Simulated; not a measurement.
Bk3+, 94 electrons, occupied as [Hg] 5f8 6p4 7s2 (not the ground configuration).

All-electron calculation, scalar-relativistic Kohn-Sham, PBE, spin-polarised, spherical densities, finite nucleus; open shells are filled with parallel spins first (spin-orbit coupling, left out, can overturn this in heavy ions); Fermi nuclear charge, rms radius 5.82 fm (estimated from 0.836 A^(1/3) + 0.57 fm). Program: a radial shooting solver on a logarithmic mesh with Libxc functionals.

Energy parts (eV):
total: -871982.00
kinetic: 1048666.45
electron-nucleus: -2225155.32
Hartree: 318621.65
exchange-correlation: -14114.78

Orbitals (lengths in bohr, moments of r in powers of bohr; r(90%) holds 90 % of the orbital's charge):
orbital  occ.  eigenvalue (eV)  r(90%)      <r^2>
1s up       1        -132097.4  0.0235  0.0002247
1s down     1        -132097.3  0.0235  0.0002247
2s up       1        -25245.97  0.0828   0.003332
2s down     1        -25245.90  0.0828   0.003332
2p up       3        -20579.59  0.0819   0.003069
2p down     3        -20579.49  0.0819   0.003069
3s up       1        -6510.656   0.201    0.02136
3s down     1        -6509.808   0.201    0.02136
3p up       3        -5230.924   0.212    0.02340
3p down     3        -5230.025   0.212    0.02340
3d up       5        -4207.146   0.200    0.01958
3d down     5        -4206.430   0.200    0.01958
4s up       1        -1737.449   0.420    0.09741
4s down     1        -1736.854   0.420    0.09742
4p up       3        -1320.109   0.460     0.1153
4p down     3        -1319.598   0.460     0.1153
4d up       5        -930.5491   0.487     0.1250
4d down     5        -929.9806   0.487     0.1250
4f up       7        -529.2557   0.495     0.1203
4f down     7        -528.3992   0.494     0.1202
5s up       1        -424.6132   0.848     0.4048
5s down     1        -421.9451   0.846     0.4029
5p up       3        -292.5641   0.966     0.5191
5p down     3        -289.1932   0.963     0.5159
5d up       5        -161.7364    1.14     0.7055
5d down     5        -157.6565    1.14     0.6992
5f up       7         -42.4587    1.74      1.483
5f down     1         -37.7145    1.78      1.528
6s up       1         -92.7467    1.83      1.865
6s down     1         -87.6641    1.84      1.891
6p up       3         -59.5999    2.23      2.747
6p down     1         -55.2319    2.29      2.868
7s up       1         -27.5264    4.02      9.086
7s down     1         -26.5339    4.13      9.593

The highest occupied level is 7s down at -26.534 eV. Spin moment in Bohr magnetons: 8. The spin density at the nucleus is -16.58 e/bohr^3 (1s -4.79, 2s -1.44, 3s -22.34, 4s 24.07, 5s -83.90, 6s 29.67, 7s 42.14).

The run behind this took 0.45 s of wall time on one thread (processor not recorded).
